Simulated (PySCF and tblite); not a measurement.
Values are calculated unless marked as measured or tabulated.
System: C₉H₈F₂, numbered as in [F:1][C:2]1([F:3])[C@H:4]2[CH:5]=[CH:6][C@@H:7]3[C@H:8]([CH:9]=[CH:10]2)[C@H:11]13.

For the Cope rearrangement (breaking C7–C8, making C5–C10): electronic barrier 15.09 kcal/mol, zero-point change -1.20 kcal/mol, thermal and entropy terms at 298.15 K a further 0.17 kcal/mol (symmetry numbers apart). The minimum is Cs, the saddle C2v. The path came from a restrained scan, a climbing-image band and a saddle search at GFN2-xTB; energies are PBE0/pcSseg-1 + D3(BJ), IEF-PCM water//GFN2-xTB, thermal terms GFN2-xTB. Rates follow Eyring's equation with the number of equivalent paths and no tunnelling. (PySCF 2.14 with density fitting, tblite 0.8.)

(1) How many equivalent paths lead out of the minimum?

(2) Work out the rate at 298.15 K.

DFT energies on a tight-binding saddle of a bond shift can be off by several kcal/mol.

Answers

(1) 1: the symmetry number of the minimum is 1, that of the saddle displaced along its mode 1.

(2) ΔG‡ = 14.06 kcal/mol; k_B T/h = 6.2×10¹² s⁻¹; exp(−ΔG‡/RT) = 4.9×10⁻¹¹; times 1 gives k = 308 s⁻¹. Wigner's tunnelling factor for the 434i cm⁻¹ mode would be 1.18.

Cost: the calculation behind this (19 atoms in its input) took 1.9 min on one thread of Arm Neoverse V2, with a peak memory of 1.2 GiB. The host was shared with other jobs.
